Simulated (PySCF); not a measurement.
A geometry optimisation, step by step.

C4H6FGa.
Atom-mapped SMILES: `[F:1][Ga:2]1[CH:3]=[CH:4][CH2:5][CH2:6]1` (hydrogens: H7 on C3; H8 on C4; H9, H10 on C5; H11, H12 on C6)

Method: PySCF 2.14.0, PBE0-D3(BJ)/def2-SVP geometry optimisation, gas phase; density fitting, grid level 1; the optimiser is geomeTRIC in internal coordinates, started from a GFN2-xTB structure with every atom displaced at random (about 0.01 Å). The frame can shift and turn from step to step; on so coarse a grid that alone can change the energy by a few meV, and forces under 0.02 eV/Å are noise.

Step 0: E = -59314.8467 eV, largest atomic force 2.244 eV/Å
```
atom  x, y, z in Å  |  force x, y, z in eV/Å
F1     -2.410    2.242   -1.023   -0.430   0.340  -0.162
Ga2    -1.148    1.173   -0.512    1.610  -1.424   0.634
C3      0.792    1.461   -0.084   -0.479   0.312  -0.199
C4      1.291    0.267    0.263   -2.099  -0.700  -0.370
C5      0.412   -1.013    0.295    0.294   1.123   1.063
C6     -1.047   -0.855   -0.123    0.013   1.200   0.309
H7      1.450    2.338   -0.087   -0.201   0.003  -0.041
H8      2.302    0.094    0.555    1.156   0.000   0.270
H9      0.475   -1.376    1.350    0.022  -0.048  -0.446
H10     0.925   -1.738   -0.318    0.352  -0.713  -0.398
H11    -1.740   -1.169    0.676    0.024   0.121  -0.149
H12    -1.262   -1.451   -1.001   -0.262  -0.214  -0.511
```

Step 1: E = -59314.8721 eV, largest atomic force 1.871 eV/Å
```
atom  x, y, z in Å  |  force x, y, z in eV/Å
F1     -2.991    1.381   -0.712    0.301  -0.663   0.261
Ga2    -1.459    0.570   -0.293   -0.889   1.522  -0.629
C3      0.163    1.606   -0.375    0.953  -1.360   0.499
C4      1.091    0.671   -0.017    0.287   0.621   0.009
C5      0.778   -0.773    0.309   -0.112  -0.108  -0.143
C6     -0.698   -1.140    0.151   -0.279  -0.793   0.134
H7      0.460    2.630   -0.574    0.009   0.260  -0.058
H8      2.176    0.873    0.116   -0.345   0.289  -0.228
H9      1.131   -0.969    1.339   -0.033   0.000  -0.030
H10     1.397   -1.432   -0.332    0.034   0.168   0.080
H11    -1.132   -1.595    1.055    0.028  -0.014  -0.045
H12    -0.874   -1.849   -0.679    0.046   0.078   0.151
```

Step 2: E = -59314.9881 eV, largest atomic force 0.795 eV/Å
```
atom  x, y, z in Å  |  force x, y, z in eV/Å
F1     -3.065    1.297   -0.705    0.262  -0.342   0.174
Ga2    -1.482    0.611   -0.308   -0.227   0.685  -0.333
C3      0.193    1.575   -0.362    0.600  -0.001   0.123
C4      1.136    0.673   -0.011   -0.308  -0.202   0.120
C5      0.779   -0.766    0.306   -0.011  -0.168  -0.055
C6     -0.710   -1.119    0.146   -0.078  -0.285   0.101
H7      0.500    2.601   -0.561   -0.114   0.158  -0.055
H8      2.210    0.899    0.111   -0.221   0.163  -0.167
H9      1.121   -0.971    1.336   -0.019  -0.045  -0.001
H10     1.393   -1.428   -0.332    0.044   0.049   0.047
H11    -1.144   -1.572    1.049    0.027  -0.015  -0.008
H12    -0.889   -1.827   -0.681    0.046   0.004   0.054
```

Step 3: E = -59315.0239 eV, largest atomic force 0.609 eV/Å
```
atom  x, y, z in Å  |  force x, y, z in eV/Å
F1     -3.094    1.211   -0.689   -0.171   0.013   0.004
Ga2    -1.472    0.664   -0.334    0.450  -0.184   0.064
C3      0.232    1.603   -0.356   -0.507   0.247  -0.075
C4      1.118    0.663   -0.007    0.505  -0.296   0.166
C5      0.775   -0.782    0.308   -0.258   0.117  -0.064
C6     -0.716   -1.116    0.146   -0.134   0.206  -0.039
H7      0.551    2.634   -0.551   -0.075  -0.165   0.002
H8      2.181    0.907    0.086    0.179   0.025  -0.002
H9      1.113   -0.992    1.339    0.017   0.029   0.000
H10     1.398   -1.434   -0.328    0.045   0.025  -0.024
H11    -1.151   -1.562    1.050   -0.043   0.030   0.008
H12    -0.894   -1.825   -0.675   -0.009  -0.046  -0.040
```

Step 4: E = -59315.0377 eV, largest atomic force 0.189 eV/Å
```
atom  x, y, z in Å  |  force x, y, z in eV/Å
F1     -3.092    1.195   -0.682   -0.091   0.009   0.008
Ga2    -1.462    0.657   -0.335    0.184  -0.035   0.019
C3      0.231    1.596   -0.351   -0.075   0.100   0.005
C4      1.136    0.663   -0.002    0.006  -0.059   0.016
C5      0.771   -0.777    0.307   -0.020   0.010  -0.003
C6     -0.720   -1.107    0.142   -0.062   0.026  -0.039
H7      0.535    2.626   -0.550   -0.010  -0.027  -0.017
H8      2.203    0.907    0.084    0.032  -0.006   0.002
H9      1.106   -0.989    1.338    0.015  -0.005   0.004
H10     1.395   -1.430   -0.328    0.021  -0.001  -0.002
H11    -1.162   -1.548    1.046   -0.010   0.015   0.004
H12    -0.899   -1.819   -0.678    0.010  -0.027   0.005
```

Step 5: E = -59315.0390 eV, largest atomic force 0.043 eV/Å
```
atom  x, y, z in Å  |  force x, y, z in eV/Å
F1     -3.095    1.187   -0.676   -0.018  -0.001   0.015
Ga2    -1.457    0.658   -0.337    0.039   0.004  -0.005
C3      0.232    1.598   -0.350   -0.006   0.010   0.018
C4      1.137    0.663   -0.001   -0.020   0.016  -0.011
C5      0.770   -0.777    0.307    0.005  -0.001   0.007
C6     -0.722   -1.106    0.139   -0.020  -0.014  -0.035
H7      0.535    2.628   -0.553    0.008   0.000  -0.010
H8      2.206    0.905    0.084   -0.001  -0.007   0.001
H9      1.104   -0.989    1.338    0.004  -0.006  -0.001
H10     1.397   -1.429   -0.327    0.003   0.001   0.000
H11    -1.167   -1.543    1.044   -0.004   0.011   0.006
H12    -0.899   -1.821   -0.679    0.009  -0.012   0.014
```

Step 6: E = -59315.0394 eV, largest atomic force 0.027 eV/Å
```
atom  x, y, z in Å  |  force x, y, z in eV/Å
F1     -3.096    1.182   -0.669    0.009   0.001   0.013
Ga2    -1.454    0.658   -0.340   -0.022   0.004  -0.008
C3      0.234    1.601   -0.349    0.005  -0.013   0.010
C4      1.136    0.663   -0.001   -0.006   0.019  -0.007
C5      0.769   -0.777    0.306    0.010  -0.001   0.006
C6     -0.723   -1.106    0.136    0.004  -0.014  -0.023
H7      0.537    2.629   -0.554    0.008   0.004  -0.003
H8      2.206    0.903    0.085   -0.006  -0.003   0.001
H9      1.103   -0.989    1.338   -0.001  -0.003  -0.002
H10     1.398   -1.428   -0.326   -0.004   0.002  -0.002
H11    -1.171   -1.538    1.042   -0.003   0.010   0.005
H12    -0.898   -1.826   -0.679    0.004  -0.005   0.011
```

**Question.** Summarise the path.

**Answer.** The energy falls by 4.44 kcal/mol from step 0 to step 6; nine tenths of that is first reached at step 3. It falls at every step. The largest force goes from 2.244 to 0.027 eV/Å. Among the bonds Ga2–C6 changes most, from 2.067 to 1.968 Å; the atoms move by 0.053 Å rms after alignment.

**Question.** Follow the three bonds and two angles with the largest change from start to end.

**Answer.** 
| step | E above end (kcal/mol) | largest force (eV/Å) | Ga2–C6 (Å) | Ga2–C3 (Å) | C4–C5 (Å) | C3–Ga2–C6 (°) | C3–C4–H8 (°) |
| --- | --- | --- | --- | --- | --- | --- | --- |
| 0 | 4.44 | 2.244 | 2.067 | 2.007 | 1.552 | 93.1 | 124.6 |
| 1 | 3.86 | 1.871 | 1.923 | 1.927 | 1.513 | 98.9 | 124.7 |
| 2 | 1.18 | 0.795 | 1.949 | 1.934 | 1.517 | 96.1 | 124.8 |
| 3 | 0.36 | 0.609 | 1.993 | 1.946 | 1.518 | 95.8 | 120.5 |
| 4 | 0.04 | 0.189 | 1.973 | 1.936 | 1.517 | 96.1 | 121.3 |
| 5 | 0.01 | 0.043 | 1.969 | 1.934 | 1.517 | 96.4 | 121.4 |
| 6 | 0.00 | 0.027 | 1.968 | 1.933 | 1.517 | 96.5 | 121.4 |

The cost below is that of the whole optimisation. Hardware: one thread, Arm Neoverse V1 (aarch64), no GPU (shared host). Cost: 60 s of wall time, 0.51 GiB resident at most.
